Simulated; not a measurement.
All-electron atom: Ac IV in [Rn]. Calculated with a radial shooting solver on a logarithmic mesh with Libxc functionals: scalar-relativistic Kohn-Sham, r2SCAN, spin-polarised, spherical densities, finite nucleus; meta-GGA in the generalised Kohn-Sham scheme; Fermi nuclear charge, rms radius 5.6697 fm.

Radial electron density D(r) = 4 pi r^2 rho(r):

```
   r/bohr * D(r) (the largest magnitude, 173, reaches the edge; | marks zero)
  0.00183 |            *
  0.00246 |                 *
 0.003308 |                       *
 0.004447 |                              *
 0.005979 |                                    *
 0.007975 |                                       *
  0.01072 |                                       *
  0.01441 |                                    *
  0.01938 |                                   *
  0.02606 |                                        *
  0.03503 |                                                  *
  0.04672 |                                                      *
  0.06282 |                                               *
  0.08446 |                                           *
   0.1136 |                                                   *
   0.1527 |                                              *
   0.2053 |                               *
   0.2738 |                                   *
   0.3681 |                                *
   0.4948 |                *
   0.6653 |          *
   0.8945 |       *
    1.193 |   *
    1.604 |  *
    2.157 |*
    2.899 *
    3.898 *
    5.241 *
```

D(r) has 4 maxima, at r = 0.00914, 0.0442, 0.124, 0.309 bohr, and minima at 0.0182, 0.0786, 0.221 bohr, inside which lie 1.85, 10.90, 30.14 electrons.

Time and hardware: the calculation behind this needed 0.34 s on one thread (processor not recorded).
